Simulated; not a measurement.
All-electron atom: Np+ in [Rn] 5f4 6d1 7s1 (the NIST ground configuration). Method: Dirac Kohn-Sham, HCTH/407, spin-unpolarised, spherical densities, finite nucleus; open shells fill j = l - 1/2 first; Fermi nuclear charge, rms radius 5.7436 fm; computed with a radial shooting solver on a logarithmic mesh with Libxc functionals.

Radial electron density D(r) = 4 pi r^2 rho(r):

```
   r/bohr * D(r) (the largest magnitude, 180, reaches the edge; | marks zero)
 0.002251 |                  *
   0.0031 |                          *
 0.004269 |                                 *
 0.005833 |                                        *
 0.008032 |                                           *
  0.01106 |                                          *
  0.01523 |                                       *
  0.02081 |                                       *
  0.02866 |                                               *
  0.03947 |                                                      *
  0.05435 |                                                  *
  0.07485 |                                            *
   0.1023 |                                                   *
   0.1408 |                                                *
   0.1939 |                                 *
   0.2671 |                                     *
   0.3648 |                              *
   0.5024 |              *
   0.6919 |           *
   0.9529 |      *
    1.312 |   *
    1.793 | *
    2.469 |*
      3.4 *
    4.682 *
    6.396 *
    8.809 *
```

D(r) has 4 maxima, at r = 0.00863, 0.0414, 0.115, 0.287 bohr, and minima at 0.0177, 0.0731, 0.205 bohr, inside which lie 2.07, 10.89, 30.19 electrons.

Time and hardware: the calculation behind this took 0.31 s on one thread of Arm Neoverse N1. The host was shared with other jobs, which can slow a run.
